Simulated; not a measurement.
## Nudged elastic band run: ClFH₉N₄Ta

input.yaml

```yaml
crystal:
  periodic: [false, false, false]
  atoms:
    - { symbol: Ta, position_ang: [-0.434405, -0.011939, 0.29439] }
    - { symbol: Cl, position_ang: [1.933634, 0.684812, 0.871138] }
    - { symbol: "N", position_ang: [-0.47342, -0.518673, 2.225121] }
    - { symbol: H, position_ang: [-1.260893, -0.937278, 2.683212] }
    - { symbol: H, position_ang: [0.32674, -0.488415, 2.829724] }
    - { symbol: "N", position_ang: [0.432333, -1.027191, -1.178459] }
    - { symbol: H, position_ang: [-0.081484, -1.595468, -1.826141] }
    - { symbol: H, position_ang: [1.421571, -1.136167, -1.320278] }
    - { symbol: "N", position_ang: [-1.062899, 1.79897, -0.156637] }
    - { symbol: H, position_ang: [-1.368505, 2.478957, 0.518766] }
    - { symbol: H, position_ang: [-0.952722, 2.235846, -1.055924] }
    - { symbol: "N", position_ang: [-2.179795, -0.908666, -0.023824] }
    - { symbol: H, position_ang: [-3.011921, -0.428024, -0.314825] }
    - { symbol: H, position_ang: [-2.369755, -1.890915, 0.07971] }
    - { symbol: F, position_ang: [3.623892, -0.959452, -1.167976] }
    - { symbol: H, position_ang: [3.34323, -0.399797, -0.505397] }
basis:
  gaussian: { orbitals: def2-SVP }
hamiltonian:
  xc: hf
neb:
  order_check: false
  images: 9
  f_tol: 0.05
  max_iterations: 60
  final_atoms:
    - { symbol: Ta, position_ang: [-0.40711436, -0.12923625, 0.07823841] }
    - { symbol: Cl, position_ang: [3.65557005, -2.15121765, 0.48774181] }
    - { symbol: "N", position_ang: [0.26778245, 0.46553417, 1.86141995] }
    - { symbol: H, position_ang: [0.78261977, -0.14214124, 2.47271679] }
    - { symbol: H, position_ang: [0.05872207, 1.33860658, 2.30600368] }
    - { symbol: "N", position_ang: [0.70782668, 0.37629815, -1.47310083] }
    - { symbol: H, position_ang: [0.56584933, 0.04664069, -2.41212571] }
    - { symbol: H, position_ang: [1.58203257, 0.86924459, -1.41353647] }
    - { symbol: "N", position_ang: [-1.66921814, 1.42415973, -0.02515179] }
    - { symbol: H, position_ang: [-2.45317639, 1.60674866, 0.57631508] }
    - { symbol: H, position_ang: [-1.59410867, 2.15954881, -0.70475241] }
    - { symbol: "N", position_ang: [-1.89147127, -1.41576338, -0.28725765] }
    - { symbol: H, position_ang: [-2.82534501, -1.17454277, -0.55864529] }
    - { symbol: H, position_ang: [-1.80730093, -2.39674809, -0.09050926] }
    - { symbol: F, position_ang: [0.53844011, -1.78792895, 0.57789651] }
    - { symbol: H, position_ang: [2.37449275, -2.19260305, 0.55734717] }
  initial_path:
    images:
      - { positions_ang: [[-0.434405, -0.011939, 0.29439], [1.933634, 0.684812, 0.871138], [-0.47342, -0.518673, 2.225121], [-1.260893, -0.937278, 2.683212], [0.32674, -0.488415, 2.829724], [0.432333, -1.027191, -1.178459], [-0.081484, -1.595468, -1.826141], [1.421571, -1.136167, -1.320278], [-1.062899, 1.79897, -0.156637], [-1.368505, 2.478957, 0.518766], [-0.952722, 2.235846, -1.055924], [-2.179795, -0.908666, -0.023824], [-3.011921, -0.428024, -0.314825], [-2.369755, -1.890915, 0.07971], [3.623892, -0.959452, -1.167976], [3.34323, -0.399797, -0.505397]] }
      - { positions_ang: [[-0.34238754, -0.01332953, 0.235905], [2.11221518, 0.49318085, 0.73870427], [-0.40350108, -0.39767154, 2.21093957], [-1.10614023, -0.89892702, 2.68688077], [0.29461376, -0.19676593, 2.79639279], [0.38090441, -0.84657632, -1.37282396], [-0.1570998, -1.43150305, -1.99979927], [1.31391933, -0.81377971, -1.58868868], [-1.02474248, 1.8270355, -0.15653749], [-1.38715594, 2.44671206, 0.54286602], [-0.90679099, 2.29302615, -1.05056519], [-1.98820734, -1.08336907, -0.0187566], [-2.81200908, -0.71686782, -0.11148045], [-2.10451656, -2.02420369, -0.0760514], [2.99484447, -1.12940112, -0.68397679], [3.0216549, -0.61095976, -0.2004086]] }
      - { positions_ang: [[-0.25037007, -0.01472006, 0.17742001], [2.29079637, 0.30154971, 0.60627054], [-0.33358217, -0.27667008, 2.19675813], [-0.95138746, -0.86057603, 2.69054955], [0.26248751, 0.09488313, 2.76306159], [0.32947582, -0.66596163, -1.56718892], [-0.23271561, -1.2675381, -2.17345754], [1.20626766, -0.49139243, -1.85709936], [-0.98658596, 1.85510101, -0.15643798], [-1.40580687, 2.41446712, 0.56696604], [-0.86085999, 2.3502063, -1.04520637], [-1.79661968, -1.25807213, -0.01368921], [-2.61209716, -1.00571163, 0.09186409], [-1.83927812, -2.15749239, -0.23181279], [2.36579693, -1.29935025, -0.19997758], [2.7000798, -0.82212252, 0.10457981]] }
      - { positions_ang: [[-0.15835261, -0.01611059, 0.11893501], [2.46937755, 0.10991856, 0.47383681], [-0.26366325, -0.15566862, 2.1825767], [-0.79663469, -0.82222505, 2.69421832], [0.23036127, 0.3865322, 2.72973038], [0.27804723, -0.48534695, -1.76155387], [-0.30833141, -1.10357315, -2.34711581], [1.09861599, -0.16900514, -2.12551004], [-0.94842944, 1.88316651, -0.15633847], [-1.42445781, 2.38222217, 0.59106605], [-0.81492898, 2.40738644, -1.03984756], [-1.60503203, -1.4327752, -0.00862181], [-2.41218524, -1.29455545, 0.29520864], [-1.57403968, -2.29078108, -0.38757419], [1.7367494, -1.46929937, 0.28402163], [2.3785047, -1.03328528, 0.40956821]] }
      - { positions_ang: [[-0.06633515, -0.01750112, 0.06045002], [2.64795874, -0.08171259, 0.34140308], [-0.19374433, -0.03466716, 2.16839526], [-0.64188192, -0.78387407, 2.6978871], [0.19823503, 0.67818126, 2.69639917], [0.22661864, -0.30473227, -1.95591883], [-0.38394722, -0.9396082, -2.52077408], [0.99096432, 0.15338214, -2.39392073], [-0.91027292, 1.91123202, -0.15623896], [-1.44310875, 2.34997723, 0.61516607], [-0.76899798, 2.46456659, -1.03448874], [-1.41344437, -1.60747827, -0.00355442], [-2.21227332, -1.58339927, 0.49855319], [-1.30880124, -2.42406977, -0.54333558], [1.10770186, -1.63924849, 0.76802084], [2.0569296, -1.24444804, 0.71455661]] }
      - { positions_ang: [[0.02568232, -0.01889164, 0.00196502], [2.82653992, -0.27334373, 0.20896935], [-0.12382541, 0.0863343, 2.15421383], [-0.48712915, -0.74552308, 2.70155587], [0.16610878, 0.96983033, 2.66306796], [0.17519005, -0.12411758, -2.15028379], [-0.45956302, -0.77564325, -2.69443235], [0.88331265, 0.47576943, -2.66233141], [-0.8721164, 1.93929752, -0.15613944], [-1.46175968, 2.31773229, 0.63926609], [-0.72306697, 2.52174674, -1.02912993], [-1.22185671, -1.78218134, 0.00151298], [-2.0123614, -1.87224309, 0.70189774], [-1.0435628, -2.55735847, -0.69909698], [0.47865433, -1.80919761, 1.25202005], [1.7353545, -1.4556108, 1.01954501]] }
      - { positions_ang: [[-0.06087702, -0.04096056, 0.0172197], [2.99234595, -0.64891852, 0.26472384], [-0.04550384, 0.16217427, 2.09565505], [-0.23317936, -0.62484671, 2.65578806], [0.14463144, 1.04358558, 2.59165511], [0.28171737, -0.02403444, -2.0148472], [-0.25448055, -0.61118647, -2.63797102], [1.02305663, 0.55446446, -2.41257242], [-1.03153675, 1.83626996, -0.12994191], [-1.66004303, 2.17553556, 0.62667589], [-0.89727531, 2.44930715, -0.96425442], [-1.35577962, -1.70889774, -0.05624115], [-2.17495812, -1.73270302, 0.44978913], [-1.19631043, -2.52523639, -0.57737943], [0.49061148, -1.80494388, 1.11719534], [1.86318215, -1.60300925, 0.92710545]] }
      - { positions_ang: [[-0.14743636, -0.06302949, 0.03247438], [3.15815197, -1.0244933, 0.32047834], [0.03281773, 0.23801424, 2.03709628], [0.02077042, -0.50417035, 2.61002024], [0.1231541, 1.11734083, 2.52024225], [0.3882447, 0.07604871, -1.87941061], [-0.04939808, -0.44672968, -2.5815097], [1.16280062, 0.63315949, -2.16281343], [-1.19095709, 1.7332424, -0.10374438], [-1.85832637, 2.03333884, 0.61408569], [-1.07148365, 2.37686757, -0.89937892], [-1.48970253, -1.63561415, -0.11399527], [-2.33755484, -1.59316296, 0.19768052], [-1.34905805, -2.49311432, -0.45566189], [0.50256864, -1.80069015, 0.98237063], [1.9910098, -1.7504077, 0.83466588]] }
      - { positions_ang: [[-0.23399569, -0.08509841, 0.04772905], [3.323958, -1.40006808, 0.37623283], [0.11113931, 0.31385422, 1.9785375], [0.2747202, -0.38349398, 2.56425242], [0.10167676, 1.19109608, 2.44882939], [0.49477203, 0.17613186, -1.74397401], [0.15568439, -0.28227289, -2.52504837], [1.3025446, 0.71185452, -1.91305444], [-1.35037744, 1.63021485, -0.07754685], [-2.05660971, 1.89114211, 0.60149548], [-1.24569199, 2.30442798, -0.83450342], [-1.62362545, -1.56233056, -0.1717494], [-2.50015157, -1.4536229, -0.05442808], [-1.50180568, -2.46099224, -0.33394435], [0.5145258, -1.79643641, 0.84754592], [2.11883745, -1.89780615, 0.74222631]] }
      - { positions_ang: [[-0.32055503, -0.10716733, 0.06298373], [3.48976403, -1.77564287, 0.43198732], [0.18946088, 0.38969419, 1.91997872], [0.52866998, -0.26281761, 2.51848461], [0.08019941, 1.26485133, 2.37741654], [0.60129936, 0.27621501, -1.60853742], [0.36076686, -0.1178161, -2.46858704], [1.44228859, 0.79054955, -1.66329545], [-1.50979779, 1.52718729, -0.05134932], [-2.25489305, 1.74894539, 0.58890528], [-1.41990033, 2.2319884, -0.76962791], [-1.75754836, -1.48904697, -0.22950352], [-2.66274829, -1.31408283, -0.30653669], [-1.65455331, -2.42887017, -0.2122268], [0.52648295, -1.79218268, 0.71272122], [2.2466651, -2.0452046, 0.64978674]] }
      - { positions_ang: [[-0.40711436, -0.12923625, 0.07823841], [3.65557005, -2.15121765, 0.48774181], [0.26778245, 0.46553417, 1.86141995], [0.78261977, -0.14214124, 2.47271679], [0.05872207, 1.33860658, 2.30600368], [0.70782668, 0.37629815, -1.47310083], [0.56584933, 0.04664069, -2.41212571], [1.58203257, 0.86924459, -1.41353647], [-1.66921814, 1.42415973, -0.02515179], [-2.45317639, 1.60674866, 0.57631508], [-1.59410867, 2.15954881, -0.70475241], [-1.89147127, -1.41576338, -0.28725765], [-2.82534501, -1.17454277, -0.55864529], [-1.80730093, -2.39674809, -0.09050926], [0.53844011, -1.78792895, 0.57789651], [2.37449275, -2.19260305, 0.55734717]] }
```

Launched with:

```bash
$ dft run input.yaml --threads 4 --pin off --max-ram 5120MiB --backend cpu --events-out ev --progress --plain --runs-dir out
```

Output, in part (warnings, iteration lines, the closing report on the highest movable image, with atoms numbered from 0):

```
NEB end point (image 0): max|allowed force component| = 2.931e-2 eV/Å (the criterion of neb.relax_end_points is 1.000e-2)
NEB end point (image 10): max|allowed force component| = 2.885e-2 eV/Å (the criterion of neb.relax_end_points is 1.000e-2)
NEB iter   1: max|band force component| = 4.936e1 eV/Å  barrier→ = 13.6751 eV  barrier← = 13.8710 eV  Δτ_max = 0.2000 Å  (488 SCF iters)
NEB iter   2: max|band force component| = 1.434e1 eV/Å  barrier→ = 5.0793 eV  barrier← = 5.2752 eV  Δτ_max = 0.2000 Å  (387 SCF iters)
NEB iter   3: max|band force component| = 9.513e0 eV/Å  barrier→ = 3.2876 eV  barrier← = 3.4835 eV  Δτ_max = 0.2000 Å  (373 SCF iters)
NEB iter   4: max|band force component| = 4.437e0 eV/Å  barrier→ = 1.8926 eV  barrier← = 2.0885 eV  Δτ_max = 0.2000 Å  (370 SCF iters)
NEB iter   5: max|band force component| = 2.749e0 eV/Å  barrier→ = 1.3281 eV  barrier← = 1.5240 eV  Δτ_max = 0.2000 Å  (358 SCF iters)
NEB iter   6: max|band force component| = 1.669e0 eV/Å  barrier→ = 0.9581 eV  barrier← = 1.1540 eV  Δτ_max = 0.2000 Å  (372 SCF iters)
NEB iter   7: max|band force component| = 1.824e0 eV/Å  barrier→ = 0.9311 eV  barrier← = 1.1270 eV  Δτ_max = 0.1004 Å  (360 SCF iters)
NEB iter   8: max|band force component| = 1.072e0 eV/Å  barrier→ = 0.8886 eV  barrier← = 1.0844 eV  Δτ_max = 0.1013 Å  (350 SCF iters)
NEB iter   9: max|band force component| = 1.564e0 eV/Å  barrier→ = 0.8093 eV  barrier← = 1.0052 eV  Δτ_max = 0.0505 Å  (350 SCF iters)
NEB iter  10: max|band force component| = 1.038e0 eV/Å  barrier→ = 0.7507 eV  barrier← = 0.9466 eV  Δτ_max = 0.0504 Å  (358 SCF iters)
NEB iter  11: max|band force component| = 7.714e-1 eV/Å  barrier→ = 0.6783 eV  barrier← = 0.8742 eV  Δτ_max = 0.0500 Å  (355 SCF iters)
NEB iter  12: max|band force component| = 5.768e-1 eV/Å  barrier→ = 0.6303 eV  barrier← = 0.8262 eV  CI = image 6  Δτ_max = 0.0999 Å  (362 SCF iters)
NEB iter  13: max|band force component| = 8.106e-1 eV/Å  barrier→ = 0.6695 eV  barrier← = 0.8653 eV  CI = image 6  Δτ_max = 0.1002 Å  (357 SCF iters)
NEB iter  14: max|band force component| = 7.978e-1 eV/Å  barrier→ = 0.7301 eV  barrier← = 0.9260 eV  CI = image 6  Δτ_max = 0.1961 Å  (361 SCF iters)
NEB iter  15: max|band force component| = 1.017e0 eV/Å  barrier→ = 0.8911 eV  barrier← = 1.0869 eV  CI = image 6  Δτ_max = 0.1005 Å  (358 SCF iters)
NEB iter  16: max|band force component| = 6.031e-1 eV/Å  barrier→ = 0.8929 eV  barrier← = 1.0887 eV  CI = image 6  Δτ_max = 0.0987 Å  (358 SCF iters)
NEB iter  17: max|band force component| = 2.671e-1 eV/Å  barrier→ = 0.8560 eV  barrier← = 1.0519 eV  CI = image 6  Δτ_max = 0.0978 Å  (363 SCF iters)
NEB iter  18: max|band force component| = 3.055e-1 eV/Å  barrier→ = 0.8274 eV  barrier← = 1.0232 eV  CI = image 6  Δτ_max = 0.0492 Å  (349 SCF iters)
NEB iter  19: max|band force component| = 2.617e-1 eV/Å  barrier→ = 0.8164 eV  barrier← = 1.0123 eV  CI = image 6  Δτ_max = 0.0490 Å  (355 SCF iters)
NEB iter  20: max|band force component| = 1.642e-1 eV/Å  barrier→ = 0.8069 eV  barrier← = 1.0028 eV  CI = image 6  Δτ_max = 0.0611 Å  (359 SCF iters)
NEB iter  21: max|band force component| = 1.197e-1 eV/Å  barrier→ = 0.7989 eV  barrier← = 0.9948 eV  CI = image 6  Δτ_max = 0.0977 Å  (356 SCF iters)
NEB iter  22: max|band force component| = 1.226e0 eV/Å  barrier→ = 0.7952 eV  barrier← = 0.9911 eV  CI = image 6  Δτ_max = 0.0494 Å  (345 SCF iters)
NEB iter  23: max|band force component| = 1.809e-1 eV/Å  barrier→ = 0.7910 eV  barrier← = 0.9869 eV  CI = image 6  Δτ_max = 0.0968 Å  (315 SCF iters)
NEB iter  24: max|band force component| = 8.698e-2 eV/Å  barrier→ = 0.7852 eV  barrier← = 0.9810 eV  CI = image 6  Δτ_max = 0.1984 Å  (314 SCF iters)
NEB iter  25: max|band force component| = 2.995e0 eV/Å  barrier→ = 1.0255 eV  barrier← = 1.2213 eV  CI = image 4  Δτ_max = 0.0984 Å  (357 SCF iters)
NEB iter  26: max|band force component| = 2.156e0 eV/Å  barrier→ = 0.7940 eV  barrier← = 0.9899 eV  CI = image 6  Δτ_max = 0.1888 Å  (356 SCF iters)
NEB iter  27: max|band force component| = 2.598e-1 eV/Å  barrier→ = 0.7753 eV  barrier← = 0.9712 eV  CI = image 6  Δτ_max = 0.0904 Å  (355 SCF iters)
NEB iter  28: max|band force component| = 1.277e-1 eV/Å  barrier→ = 0.7709 eV  barrier← = 0.9668 eV  CI = image 6  Δτ_max = 0.0645 Å  (342 SCF iters)
NEB iter  29: max|band force component| = 1.225e-1 eV/Å  barrier→ = 0.7683 eV  barrier← = 0.9641 eV  CI = image 6  Δτ_max = 0.0326 Å  (344 SCF iters)
NEB iter  30: max|band force component| = 1.738e-1 eV/Å  barrier→ = 0.7665 eV  barrier← = 0.9624 eV  CI = image 6  Δτ_max = 0.0163 Å  (332 SCF iters)
NEB iter  31: max|band force component| = 8.913e-2 eV/Å  barrier→ = 0.7656 eV  barrier← = 0.9615 eV  CI = image 6  Δτ_max = 0.0326 Å  (320 SCF iters)
NEB iter  32: max|band force component| = 6.030e-2 eV/Å  barrier→ = 0.7643 eV  barrier← = 0.9602 eV  CI = image 6  Δτ_max = 0.0325 Å  (321 SCF iters)
NEB iter  33: max|band force component| = 6.413e-2 eV/Å  barrier→ = 0.7634 eV  barrier← = 0.9592 eV  CI = image 6  Δτ_max = 0.0163 Å  (321 SCF iters)
NEB iter  34: max|band force component| = 6.252e-2 eV/Å  barrier→ = 0.7627 eV  barrier← = 0.9586 eV  CI = image 6  Δτ_max = 0.0163 Å  (321 SCF iters)
NEB iter  35: max|band force component| = 2.857e-1 eV/Å  barrier→ = 0.7621 eV  barrier← = 0.9580 eV  CI = image 6  Δτ_max = 0.0081 Å  (320 SCF iters)
NEB iter  36: max|band force component| = 8.425e-2 eV/Å  barrier→ = 0.7617 eV  barrier← = 0.9576 eV  CI = image 6  Δτ_max = 0.0162 Å  (297 SCF iters)
NEB iter  37: max|band force component| = 4.743e-2 eV/Å  barrier→ = 0.7609 eV  barrier← = 0.9568 eV  CI = image 6  Δτ_max = 0.0000 Å  (691 SCF iters)
Total energy: -22806.72205590 eV, -838.1315766027 hartree
Atom 0 at    -0.242309    -0.162628     0.106024 Å, force     0.005183     0.003001     0.000784 eV/Å
Atom 1 at     2.928293    -0.310369     0.524280 Å, force     0.032467    -0.007301     0.003988 eV/Å
Atom 2 at     0.156582     0.228881     2.010383 Å, force    -0.005685     0.000455    -0.003564 eV/Å
Atom 3 at    -0.476437    -0.027240     2.748811 Å, force    -0.001384    -0.000769    -0.002865 eV/Å
Atom 4 at     1.044717     0.501663     2.389848 Å, force     0.006786     0.002038    -0.006811 eV/Å
Atom 5 at     0.630206     0.034476    -1.665644 Å, force    -0.007813    -0.000105     0.013329 eV/Å
Atom 6 at     0.206930    -0.318652    -2.506865 Å, force     0.002205     0.001760    -0.001649 eV/Å
Atom 7 at     1.587415     0.285295    -1.833201 Å, force     0.003615     0.000553     0.001368 eV/Å
Atom 8 at    -1.393281     1.429452    -0.126051 Å, force    -0.002242    -0.002460    -0.002435 eV/Å
Atom 9 at    -1.814283     1.947680     0.623166 Å, force    -0.002147    -0.002357     0.001786 eV/Å
Atom 10 at    -1.604942     1.859222    -1.007929 Å, force    -0.001768    -0.001597    -0.000205 eV/Å
Atom 11 at    -1.726343    -1.443925    -0.018732 Å, force    -0.005132    -0.001681    -0.000332 eV/Å
Atom 12 at    -2.694439    -1.226521    -0.154459 Å, force     0.000211    -0.001581     0.000035 eV/Å
Atom 13 at    -1.566966    -2.433794     0.054902 Å, force     0.005033    -0.001583     0.000833 eV/Å
Atom 14 at     0.910893    -1.998965     0.351385 Å, force     0.013980     0.012605     0.001154 eV/Å
Atom 15 at     1.939567    -1.467977     0.456683 Å, force    -0.043308    -0.000979    -0.005417 eV/Å
Dipole moment:    -1.137184     0.201099    -0.156970 e Å
```

The forces met the threshold. A vibrational analysis at the climbing image gives one clearly imaginary mode, 956i cm⁻¹: a first-order saddle point. The orbitals stay closed-shell, which can raise the energy where a bond breaks towards radicals; this wasn't checked here.

Final band (atoms are numbered from 1 in the order of the input):

```tsv
image	path coordinate (Å)	energy (eV)	Ta1–Cl2 (Å)	F15–H16 (Å)	Ta1–F15 (Å)
0	0.00	0.00	2.53	0.91	4.42
1	1.27	0.02	2.53	0.91	4.27
2	2.54	0.05	2.53	0.91	4.07
3	3.80	0.09	2.52	0.91	3.70
4	5.07	0.14	2.52	0.91	3.16
5	6.34	0.17	2.59	0.92	2.56
6	7.61	0.76	3.20	1.16	2.18
7	8.62	0.26	3.69	1.82	2.00
8	9.63	-0.05	4.01	1.99	1.98
9	10.64	-0.17	4.28	1.94	1.97
10	11.65	-0.20	4.56	1.88	1.97
```

Run time: 17 min on 4 threads of Arm Neoverse V1, with other jobs on the host, peak memory 0.56 GiB.
